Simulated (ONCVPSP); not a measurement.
## As ONCV: all-electron and pseudo phase curves

* Element: As (Z = 33)
* Generator: ONCVPSP 4.0.1
* Type: optimised norm-conserving Vanderbilt (ONCV)
* Functional: LDA (Perdew-Wang 92)
* Relativity: fully relativistic
* Frozen core: [Ar]
* Valence charge: 15
* Reference configuration: 3d10 4s2 4p2 (charge +1)
* Partial waves: 4s: rc 1.35 bohr, ncon 4, nbas 9, qcut 5.3 1/bohr, 1 projector; 4p: rc 1.70 bohr, ncon 3, nbas 6, qcut 4.3 1/bohr, 3 projectors, debl 3.8 Ha; 3d: rc 1.25 bohr, ncon 4, nbas 9, qcut 10.7 1/bohr, 2 projectors, debl 2.2 Ha
* Local potential: polynomial inside 0.95 bohr (lpopt 5, dvloc0 0 Ha)
* Core correction: Teter function, fcfact 5.75, rcfact 1.15

Open shells are filled in proportion to 2j + 1.

The phase is arctan(r·R′/R) of the radial function R(r), unwrapped; energies in Ha, scanned from -3 to 5 Ha. A pole is an energy at which the radial function vanishes at the test radius. The pseudo phase is shifted by a multiple of π to meet the all-electron one at the reference energy, and phase errors are pseudo minus all-electron; the curves can meet again beyond the range given. Levels narrower than the energy grid can be missing from the lists of poles.

**Question.** For each channel, where are the poles, and over which energies does the pseudopotential scatter like the atom?

**Answer.**

| channel | radius (bohr) | reference energy (Ha) | poles, all-electron | poles, pseudo | unbroken range about the reference energy with phases within 0.05 rad | phase error 1 Ha above the reference energy (rad) |
| --- | --- | --- | --- | --- | --- | --- |
| s | 1.37 | -0.87 | 4.83 | 3.77 | below 3.6 | -0.008 |
| p3/2 | 1.72 | -0.49 | 2.38 | 2.38 | the whole range | -0.000 |
| p1/2 | 1.72 | -0.51 | 2.28 | 2.28 | the whole range | -0.000 |
| d5/2 | 1.27 | -1.85 | -1.38 | -1.38 | the whole range | +0.000 |
| d3/2 | 1.27 | -1.88 | -1.42 | -1.42 | the whole range | +0.000 |

Note: ghosts flagged at negative energy: s at -122.3 eV; GHOST(+) flagged for p3/2 at 280.4 eV, p1/2 at 285.2 eV. A true bound ghost makes a file unfit for plane-wave use.

Phases in the p1/2 channel:

```
E (Ha)  all-electron  pseudo
 -2.98         1.170   1.166
 -2.76         1.138   1.134
 -2.54         1.098   1.095
 -2.32         1.049   1.046
 -2.10         0.986   0.984
 -1.88         0.904   0.901
 -1.66         0.792   0.790
 -1.44         0.637   0.635
 -1.22         0.418   0.417
 -1.00         0.123   0.122
 -0.78        -0.224  -0.224
 -0.56        -0.552  -0.552
 -0.34        -0.810  -0.810
 -0.12        -0.996  -0.996
  0.10        -1.128  -1.129
  0.32        -1.225  -1.226
  0.54        -1.299  -1.299
  0.76        -1.356  -1.356
  0.98        -1.403  -1.403
  1.20        -1.441  -1.441
  1.42        -1.474  -1.474
  1.64        -1.502  -1.502
  1.86        -1.528  -1.528
  2.08        -1.551  -1.551
  2.30        -1.573  -1.573
  2.52        -1.594  -1.594
  2.74        -1.614  -1.614
  2.96        -1.634  -1.634
  3.18        -1.655  -1.655
  3.40        -1.676  -1.676
  3.62        -1.699  -1.699
  3.84        -1.724  -1.724
  4.06        -1.752  -1.752
  4.28        -1.785  -1.785
  4.50        -1.824  -1.824
  4.72        -1.873  -1.873
  4.94        -1.935  -1.936
```

Run time: the ONCVPSP run behind this took 8.4 s of wall time on one thread (processor not recorded).
